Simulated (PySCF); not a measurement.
Input file for PySCF: R-HF/3-21G on H6InN (SMILES N.[InH3]), a point of a bond scan (R = 1.217 Å).

```python
from pyscf import gto, scf, dft, mp
from pyscf.data.elements import chemcore

mol = gto.M(
    atom='''
    In   -0.31955275   -0.04954558    0.23611155
    H     0.53990226   -0.80253551    1.55008233
    H    -0.72353603    1.64023886    0.35273930
    H    -1.21100691   -1.05393768   -0.87234772
    N     1.61916781    0.25104651   -1.19637280
    H     1.30336697    0.78441445   -2.24368098
    H     2.04781425   -0.64205645   -1.41350722
    H     2.31473594    0.83317866   -0.74269321
    ''',
    basis='3-21g',
    charge=0, spin=0, verbose=3, max_memory=1800)
mf = scf.RHF(mol)
mf.conv_tol = 1e-8
mf.max_cycle = 100
mf.kernel()
if not mf.converged:
    mf = mf.newton().run(mf.mo_coeff, mf.mo_occ)
```

The log:

```
converged SCF energy = -5772.31484701794
```

The calculation finished and met its thresholds.

Cost: very roughly 0.6 core-seconds.
